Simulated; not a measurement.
Born–Oppenheimer molecular dynamics of C$_{4}$H$_{8}$FNS (15 atoms, charge 0, multiplicity 1). It starts from a relaxed structure.

Level of theory: RKS PBE-D4/STO-3G.

- ensemble: NVT, Langevin thermostat
- time step: 0.25 fs
- steps asked: 257
- set temperature: 500 K
- friction: 0.05 /fs
- seed: 694888

Frames 2.5 fs apart, positions in Å.

Velocities at 7.5 fs (Å/ps):

```
C 11.50 5.45 -0.09
S 5.03 -0.50 0.48
C 1.72 -2.04 -5.38
N 2.57 -2.23 6.67
C -1.63 0.11 1.29
C -2.20 -0.28 0.07
F -1.98 4.41 -3.63
H 3.05 2.59 0.89
H -12.77 8.42 3.69
H 15.25 -13.12 9.48
H -7.86 19.63 -4.06
H 0.05 10.42 4.00
H -5.88 -0.75 24.42
H -7.38 -7.22 -0.65
H -8.69 -4.95 9.62
```

```xyz
15
Properties=species:S:1:pos:R:3 time_fs=7.5 energy_less_start_eV=0.683 T=189
C 0.350 -2.498 0.326
S 0.261 -0.839 1.139
C 0.124 0.167 -0.319
N 0.520 -0.463 -1.558
C -0.276 1.468 -0.264
C -0.889 2.108 1.015
F 0.144 2.844 1.721
H -0.458 -2.579 -0.495
H 1.473 -2.705 -0.007
H 0.083 -3.255 1.134
H 0.556 0.254 -2.239
H 1.539 -0.884 -1.471
H -0.525 1.975 -1.244
H -1.323 1.405 1.749
H -1.709 2.828 0.619
15
Properties=species:S:1:pos:R:3 time_fs=10 energy_less_start_eV=0.349 T=396
C 0.376 -2.485 0.326
S 0.277 -0.839 1.137
C 0.134 0.156 -0.326
N 0.530 -0.470 -1.547
C -0.285 1.471 -0.267
C -0.888 2.113 1.015
F 0.135 2.857 1.712
H -0.388 -2.557 -0.463
H 1.376 -2.695 0.010
H 0.132 -3.257 1.126
H 0.540 0.307 -2.303
H 1.490 -0.855 -1.452
H -0.544 2.006 -1.165
H -1.357 1.371 1.742
H -1.717 2.812 0.659
15
Properties=species:S:1:pos:R:3 time_fs=12.5 energy_less_start_eV=0.456 T=290
C 0.389 -2.474 0.328
S 0.291 -0.837 1.135
C 0.150 0.159 -0.324
N 0.540 -0.471 -1.549
C -0.299 1.470 -0.278
C -0.884 2.126 1.014
F 0.124 2.870 1.707
H -0.314 -2.559 -0.474
H 1.371 -2.727 0.001
H 0.211 -3.234 1.092
H 0.520 0.293 -2.348
H 1.486 -0.846 -1.458
H -0.559 2.076 -1.122
H -1.365 1.344 1.710
H -1.684 2.817 0.697
15
Properties=species:S:1:pos:R:3 time_fs=15 energy_less_start_eV=0.380 T=278
C 0.403 -2.461 0.328
S 0.302 -0.833 1.135
C 0.158 0.178 -0.316
N 0.542 -0.466 -1.556
C -0.310 1.463 -0.286
C -0.877 2.134 1.014
F 0.116 2.885 1.707
H -0.283 -2.599 -0.512
H 1.454 -2.744 -0.084
H 0.255 -3.258 1.081
H 0.538 0.216 -2.328
H 1.549 -0.864 -1.512
H -0.542 2.114 -1.142
H -1.316 1.375 1.651
H -1.657 2.849 0.706
15
Properties=species:S:1:pos:R:3 time_fs=17.5 energy_less_start_eV=0.394 T=234
C 0.421 -2.449 0.328
S 0.308 -0.825 1.135
C 0.165 0.200 -0.315
N 0.549 -0.465 -1.550
C -0.324 1.452 -0.292
C -0.857 2.138 0.996
F 0.114 2.888 1.711
H -0.288 -2.603 -0.543
H 1.484 -2.739 -0.119
H 0.240 -3.248 1.100
H 0.554 0.203 -2.345
H 1.547 -0.883 -1.539
H -0.465 2.101 -1.168
H -1.313 1.380 1.621
H -1.689 2.884 0.667
15
Properties=species:S:1:pos:R:3 time_fs=20 energy_less_start_eV=0.277 T=445
C 0.450 -2.453 0.314
S 0.313 -0.815 1.136
C 0.181 0.219 -0.326
N 0.549 -0.464 -1.542
C -0.335 1.446 -0.294
C -0.844 2.137 0.975
F 0.123 2.878 1.708
H -0.312 -2.600 -0.541
H 1.446 -2.699 -0.106
H 0.188 -3.192 1.130
H 0.584 0.235 -2.388
H 1.527 -0.854 -1.532
H -0.353 2.066 -1.202
H -1.349 1.366 1.662
H -1.711 2.845 0.622
15
Properties=species:S:1:pos:R:3 time_fs=22.5 energy_less_start_eV=0.486 T=333
C 0.473 -2.470 0.292
S 0.314 -0.805 1.132
C 0.200 0.237 -0.333
N 0.548 -0.457 -1.541
C -0.343 1.451 -0.307
C -0.845 2.136 0.956
F 0.135 2.869 1.694
H -0.335 -2.597 -0.483
H 1.445 -2.628 -0.093
H 0.162 -3.090 1.154
H 0.592 0.232 -2.393
H 1.538 -0.844 -1.518
H -0.232 2.031 -1.247
H -1.353 1.383 1.689
H -1.668 2.760 0.607
15
Properties=species:S:1:pos:R:3 time_fs=25 energy_less_start_eV=0.674 T=431
C 0.483 -2.480 0.272
S 0.317 -0.797 1.124
C 0.222 0.242 -0.325
N 0.542 -0.448 -1.552
C -0.344 1.470 -0.315
C -0.867 2.119 0.956
F 0.140 2.863 1.679
H -0.328 -2.581 -0.423
H 1.538 -2.591 -0.099
H 0.188 -3.030 1.155
H 0.589 0.217 -2.348
H 1.529 -0.865 -1.522
H -0.114 2.014 -1.266
H -1.305 1.385 1.637
H -1.669 2.741 0.573
15
Properties=species:S:1:pos:R:3 time_fs=27.5 energy_less_start_eV=0.769 T=356
C 0.501 -2.480 0.262
S 0.323 -0.793 1.111
C 0.244 0.242 -0.307
N 0.535 -0.450 -1.564
C -0.337 1.492 -0.317
C -0.893 2.107 0.968
F 0.139 2.861 1.664
H -0.347 -2.557 -0.417
H 1.577 -2.593 -0.090
H 0.272 -3.025 1.184
H 0.590 0.240 -2.344
H 1.484 -0.900 -1.493
H -0.028 2.033 -1.237
H -1.255 1.335 1.629
H -1.731 2.767 0.557
15
Properties=species:S:1:pos:R:3 time_fs=30 energy_less_start_eV=0.734 T=419
C 0.522 -2.478 0.257
S 0.333 -0.791 1.102
C 0.252 0.251 -0.298
N 0.528 -0.458 -1.576
C -0.318 1.503 -0.318
C -0.905 2.113 0.973
F 0.131 2.859 1.650
H -0.348 -2.566 -0.455
H 1.516 -2.646 -0.065
H 0.378 -3.090 1.212
H 0.579 0.299 -2.379
H 1.474 -0.950 -1.485
H -0.012 2.069 -1.190
H -1.261 1.243 1.653
H -1.779 2.783 0.622
15
Properties=species:S:1:pos:R:3 time_fs=32.5 energy_less_start_eV=0.595 T=505
C 0.535 -2.472 0.262
S 0.342 -0.792 1.102
C 0.263 0.258 -0.287
N 0.518 -0.454 -1.590
C -0.296 1.506 -0.321
C -0.917 2.119 0.982
F 0.120 2.860 1.643
H -0.301 -2.621 -0.445
H 1.508 -2.737 -0.105
H 0.490 -3.157 1.148
H 0.585 0.294 -2.394
H 1.478 -0.996 -1.518
H -0.065 2.132 -1.194
H -1.264 1.208 1.611
H -1.816 2.758 0.739
15
Properties=species:S:1:pos:R:3 time_fs=35 energy_less_start_eV=0.772 T=423
C 0.545 -2.467 0.273
S 0.346 -0.792 1.101
C 0.273 0.263 -0.291
N 0.516 -0.447 -1.597
C -0.279 1.507 -0.322
C -0.922 2.116 0.985
F 0.103 2.862 1.642
H -0.217 -2.685 -0.441
H 1.572 -2.802 -0.193
H 0.555 -3.213 1.070
H 0.609 0.276 -2.346
H 1.445 -0.979 -1.550
H -0.162 2.231 -1.228
H -1.272 1.231 1.552
H -1.837 2.723 0.882
```

Of the whole run (64 fs, mean temperature of the second half 412 K): The mean temperature of the second half is 18 % below the set value. A run of 0.064 ps of so small a system gives no equilibrium averages. Limits of this set-up: minimal basis.

Run time: 12 min on 1 thread of Arm Neoverse V1 (shared host), peak memory 0.091 GiB.
